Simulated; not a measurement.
Values are calculated unless marked as measured or tabulated.
Ionisation ladder of protactinium, from Pa LXVII to Pa LXXXVIII. Each ion is in the ground configuration listed by NIST, and IE = E(next ion) - E(this ion). Code: a radial shooting solver on a logarithmic mesh with Libxc functionals. Model: Dirac Kohn-Sham, exchange-only PBE, spin-unpolarised, spherical densities, finite nucleus; open shells fill j = l - 1/2 first; Fermi nuclear charge, rms radius 5.6995 fm.

species      configuration  E (hartree)  IE, Delta-SCF (eV)  -e(HOMO) (eV)   HOMO  <r> HOMO (bohr)  IE, NIST (eV)    kind  error (eV)
Pa LXVII          [Ar] 3d7  -22978.1056              7692.1         7606.1  3d5/2            0.135           7690  theory        +2.1
Pa LXVIII         [Ar] 3d6  -22695.4273              7864.9         7778.3  3d5/2            0.134           7870  theory        -5.1
Pa LXIX           [Ar] 3d5  -22406.3958              8039.2         7951.8  3d5/2            0.133           8040  theory        -0.8
Pa LXX            [Ar] 3d4  -22110.9614              8418.2         8327.2  3d3/2            0.128           8410  theory        +8.2
Pa LXXI           [Ar] 3d3  -21801.5980              8601.2         8509.5  3d3/2            0.127           8590  theory       +11.2
Pa LXXII          [Ar] 3d2  -21485.5105              8785.5         8693.1  3d3/2            0.126           8780  theory        +5.5
Pa LXXIII         [Ar] 3d1  -21162.6490              8971.1         8878.1  3d3/2            0.126           8960  theory       +11.1
Pa LXXIV              [Ar]  -20832.9658              9480.2         9400.9  3p3/2            0.147           9460  theory       +20.2
Pa LXXV       [Ne] 3s2 3p5  -20484.5743              9639.2         9559.6  3p3/2            0.146           9620  theory       +19.2
Pa LXXVI      [Ne] 3s2 3p4  -20130.3419              9798.4         9718.7  3p3/2            0.146           9790  theory        +8.4
Pa LXXVII     [Ne] 3s2 3p3  -19770.2570              9957.8         9878.1  3p3/2            0.145           9950  theory        +7.8
Pa LXXVIII    [Ne] 3s2 3p2  -19404.3150             11137.3        11048.1  3p1/2            0.130          11100  theory       +37.3
Pa LXXIX      [Ne] 3s2 3p1  -18995.0286             11315.5        11226.4  3p1/2            0.129          11290  theory       +25.5
Pa LXXX           [Ne] 3s2  -18579.1925             11705.2        11623.7  3s1/2            0.138          11660  theory       +45.2
Pa LXXXI          [Ne] 3s1  -18149.0349             11868.5        11786.6  3s1/2            0.138          11840  theory       +28.5
Pa LXXXII             [Ne]  -17712.8739               24715          24503  2p3/2           0.0556          24660  theory       +55.0
Pa LXXXIII    [He] 2s2 2p5  -16804.6132               25140          24927  2p3/2           0.0553          25080  theory       +59.6
Pa LXXXIV     [He] 2s2 2p4  -15880.7505               25566          25352  2p3/2           0.0550          25540  theory       +25.5
Pa LXXXV      [He] 2s2 2p3  -14941.2352               25992          25779  2p3/2           0.0547          25970  theory       +22.3
Pa LXXXVI     [He] 2s2 2p2  -13986.0373               30369          30109  2p1/2           0.0450          30230  theory      +139.4
Pa LXXXVII    [He] 2s2 2p1  -12869.9810               30890          30630  2p1/2           0.0448          30800  theory       +90.1
Pa LXXXVIII       [He] 2s2  -11734.7890               31643          31440  2s1/2           0.0554          31520  theory      +123.1

Reference values: NIST Atomic Spectra Database (exp. = measured, semi-emp. = semi-empirical, theory = theoretical value adopted there). The ionisation energy per charge of the ion left behind rises most, in proportion, at Pa LXXXII ([Ne]), from 146.53 to 301.40 eV. Spin polarisation and multiplet splitting are left out, so open shells lie too high by an amount that depends on their filling.

Beside tabulated values, note that spin-unpolarised runs miss the spin-polarisation part of the exchange energy of open shells.

Cost: 23 timed runs behind this took 0.02 to 0.09 s of wall time each (median 0.05 s), on one thread (processor not recorded).
